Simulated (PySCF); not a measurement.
## Ionisation energy of Np⁸⁹⁺ by level of theory

Np⁸⁹⁺ [He] 2s2 (1S) → Np⁹⁰⁺ [He] 2s1 (2S), as a difference of total energies. Computed with PySCF 2.14 in an uncontracted even-tempered set (18 s from 82 bohr⁻², ratio 2.2; 8 p from 120 bohr⁻², ratio 2.4; 5 d from 370 bohr⁻², ratio 2.4; 5 f from 560 bohr⁻², ratio 2.4; 4 g from 840 bohr⁻², ratio 2.4), with the spin-free X2C one-electron Hamiltonian (Gaussian nucleus). Correlated levels: nothing frozen; virtual orbitals above 40 to 60 times the deepest correlated orbital energy dropped. The calculations carry no spin-orbit coupling.

```
                 method  ionisation energy (eV)
                    UHF                 33315.6
                    LDA                 33298.5
                    PBE                 33330.0
                  B3LYP                 33324.8
                  B97-3                 33322.7
    MP2 (all electrons)                 33319.4
SCS-MP2 (all electrons)                 33320.1
```

Q: Estimate what PBE0 gives.

A: 33326.7 eV, closest to B3LYP among the rows shown.

Q: Estimate what r2SCAN gives.

A: 33312.9 eV, closest to UHF among the rows shown.

For this ion Breit and QED terms and the two-electron picture change, all absent here, outweigh the differences among the correlated methods.

For comparison: 33300 ± 300 eV (theoretical estimate listed by NIST; NIST Atomic Spectra Database, ionization energies).
